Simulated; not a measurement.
Consider the substitution at a C–Ge bond: `F[C](F)(F)[Ge]([Cl])([Cl])[Cl]` + `CCO` → `CCOC(F)(F)F` + `[Cl][GeH]([Cl])[Cl]`.

Gas-phase electronic energies from the program, PBE0-D4/def2-TZVP geometries. CCSD(T)/CBS is the MP2 limit (def2-TZVPP, def2-QZVPP) plus CCSD(T) − MP2 in def2-TZVPP, frozen cores. Functionals use def2-TZVPP. For Ge outer-core shells are correlated without core-valence functions, which leaves a few kJ/mol of doubt a bond. Scalar relativity is left out up to krypton. Each species was taken in one conformer, which may not be the lowest.

Is it downhill or uphill in electronic energy at CCSD(T)/CBS, and by how much? (Best estimate.)

The program gave: Downhill: ΔE = -0.46 eV.

What do these levels give: r2SCAN-D4, ωB97M-V, r2SCANh, HF/def2-SVP, MP2/def2-SVP, CCSD/def2-TZVPP? (An estimate is asked.)

The program gave: r2SCAN-D4 -0.47, ωB97M-V -0.48, r2SCANh -0.52, HF/def2-SVP -0.97, MP2/def2-SVP -0.71, CCSD/def2-TZVPP -0.51 eV.

Largest T1 diagnostic among the species: 0.011.

Leaving LDA and LC-ωPBE aside and taking each functional with its dispersion term where it has one, the values, not all of them listed here, spread over 0.30 eV, from r2SCAN0-D4 to BLYP-D4. LDA lies −0.16 eV from PBE without D4. From PBE to PBE0 (25 % exact exchange), in def2-TZVPP and without D4, ΔE moves by −0.13 eV. At CCSD(T), def2-SVP lies −0.27 eV from the extrapolated value and def2-TZVPP −0.01 eV.

Wall-clock times of runs on species here (5 to 12 atoms): BLYP-D4/def2-TZVPP single point (4 runs), 1.6 to 11 s each on 2 threads, plus one NVIDIA H100 GPU for 2 of the runs; PBE0-D4/def2-TZVP vibrational analysis (4 runs), 63 s to 2.7 min each on 2 threads, plus one NVIDIA H100 GPU for 2 of the runs. The processor was AMD EPYC 7R13 (where recorded). Some hosts and some GPUs were shared with other jobs. The program was a development build.
